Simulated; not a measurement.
A set of 12 reactions (group exchange), with CCSD(T)/CBS values in kJ/mol:

| reaction | ΔE |
| --- | --- |
| `[SiH3]CC[SiH2][SiH2][GaH2]` + `NO` → `N[SiH2][GaH2]` + `O[SiH2]CC[SiH3]` | -328.9 |
| `[OH][SnH2][CH2][SiH3]` + `CCF` → `FCCC[SiH3]` + `[OH][SnH3]` | 51.4 |
| `NCB(O)[SeH]` + `[CH3][Al]([OH])[F]` → `[OH][Al]([F])[CH2][SeH]` + `NCBO` | 87.6 |
| `C[Te]C(F)(F)F` + `N[SiH](F)Cl` → `C[Te][SiH](N)F` + `FC(F)(F)Cl` | 76.8 |
| `[AlH2][O][SiH2]Br` + `C=CF` → `C=C(F)[SiH2][O][AlH2]` + HBr | 86.9 |
| `B[SiH2][SiH](C)Cl` + `[AlH3]` → `C[SiH](Cl)[SiH2][AlH2]` + BH₃ | -57.5 |
| `[OH][GaH][Br]` + `O=COC(F)[SiH3]` → `FC([SiH3])[O][GaH][Br]` + `O=CO` | -8.0 |
| `[SiH3][SiH2]CS` + `C=C[NH][GeH3]` → `[SiH3][SiH2][NH][GeH3]` + `C=CCS` | -65.7 |
| `Cl[SiH]1[CH2][AlH]1` + `[SiH3][SiH3]` → `[SiH3][SiH2][SiH]1[CH2][AlH]1` + HCl | 72.8 |
| `FC[S][AlH][F]` + CH₄ → `[CH3][AlH][S]CF` + H–F | 207.1 |
| `N[CH](F)[GeH3]` + `C1=NCO1` → `[GeH3][CH]1N=CO1` + `NCF` | -17.4 |
| `C[O][SnH]([OH])[Br]` + CH₄ → `[CH3][SnH]([OH])[Br]` + CH₃OH | 36.1 |

Gas-phase electronic energies from the program, PBE0-D4/def2-TZVP geometries. CBS: MP2 limit from def2 TZ/QZ plus the TZ coupled-cluster correction, frozen cores. This one scheme is used for every species. DFT in def2-TZVPP. B3LYP here is the variant with VWN-RPA as its local correlation; programs differ in this. Elements past krypton have def2 core potentials. For Br, Ga, Ge, Se, Sn, Te outer-core shells are correlated without core-valence functions, which leaves a few kJ/mol of doubt a bond. Scalar relativity is left out up to krypton. One conformer a species, not always the lowest. Close contacts that the SMILES don't draw, and that count in the energies: H···Ga 2.03 Å in `[SiH3]CC[SiH2][SiH2][GaH2]`; Se···Al 2.74 Å in `[OH][Al]([F])[CH2][SeH]`; Al···F 2.08 Å in `C=C(F)[SiH2][O][AlH2]`; Cl···B 2.25 Å in `B[SiH2][SiH](C)Cl`.

Q: Give the mean, mean absolute and largest difference (level minus CCSD(T)/CBS, kJ/mol) for: PBE-D4, r2SCAN-D4, PBE0-D4, ωB97X-V, ωB97M-V, B2PLYP, r2SCAN, B3LYP, MP2/def2-TZVPP, CCSD/def2-TZVPP, HF/def2-QZVPP, SCS-MP2/def2-QZVPP, MP2/CBS(def2), CCSD/CBS(def2). (An estimate is asked.)

A: the program gave:
```tsv
level	mean	mean absolute	largest
PBE-D4	2.5	10.9	46.2
r2SCAN-D4	2.1	5.3	13.9
PBE0-D4	0.4	8.8	30.0
ωB97X-V	0.8	3.7	-11.2
ωB97M-V	0.3	3.5	-9.1
B2PLYP	1.1	4.6	-15.1
r2SCAN	2.3	4.7	13.0
B3LYP	2.2	6.0	-13.3
MP2/def2-TZVPP	-1.0	3.3	-14.5
CCSD/def2-TZVPP	-1.4	2.1	-6.7
HF/def2-QZVPP	-1.5	15.5	-64.1
SCS-MP2/def2-QZVPP	-0.2	4.5	-22.7
MP2/CBS(def2)	0.1	4.5	-20.4
CCSD/CBS(def2)	-0.3	2.8	-10.5
```

The largest T1 diagnostic in the set is 0.016, for `O=CO` (customary mark 0.02).

CCSD(T)/CBS is a level of theory with its own doubt, and the functionals carry their triple-zeta basis error, so these figures describe this set and don't rank the functionals.

Wall-clock times of runs on species here (2 to 19 atoms): PBE-D4/def2-TZVPP single point (47 runs), 0.2 to 5 s each on 2 to 4 threads, plus one NVIDIA H100 GPU for 3 of the runs; B97M-V/def2-TZVPP single point (32 runs), 0.45 to 14 s each on 2 to 4 threads, plus one NVIDIA H100 GPU for 3 of the runs; MP2/def2-QZVPP single point (36 runs), 5.5 to 45 s each on 2 to 4 threads, plus one NVIDIA H100 GPU for 5 of the runs; PBE0-D4/def2-TZVP vibrational analysis (31 runs), 1.2 s to 3.3 min each on 2 to 4 threads, plus one NVIDIA H100 GPU for 2 of the runs. They ran on various AMD EPYC, Arm Neoverse and Intel Xeon processors (where recorded). Some hosts and some GPUs were shared, so the times are rough. The program was a development build.
